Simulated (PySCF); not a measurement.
Input for PySCF:
```python
from pyscf import gto, scf, dft

mol = gto.M(
    atom='''
Ge    0.010786   -0.007667    0.337693
F     0.833896    1.528351   -0.593201
F    -0.872246   -1.501091   -0.607486
''',
    basis='3-21g',
    charge=0,
    spin=2,
    verbose=4,
)

mf = dft.UKS(mol)
mf.xc = 'blyp'
mf.kernel()
```

**Question.** What total energy does BLYP/3-21G run with PySCF give?

**Answer.** -2265.4876 Eh

**Question.** Predict the Mulliken (on the basis functions themselves) charges in atom order from BLYP/3-21G.

**Answer.** Ge1 0.47, F2 -0.23, F3 -0.23

**Question.** Give the HOMO energy at the level BLYP/3-21G.

**Answer.** -3.64 eV

**Question.** Give the <S^2> at the level BLYP/3-21G.

**Answer.** 2.002

**Question.** Estimate the number of basis functions that BLYP/3-21G returns for this input.

**Answer.** 40

**Question.** Give the dipole moment at the level BLYP/3-21G.

**Answer.** 1.22 D

These values belong to the triplet set by `spin=2`, which is an excited state: the ground state of GeF2 is a closed-shell singlet.
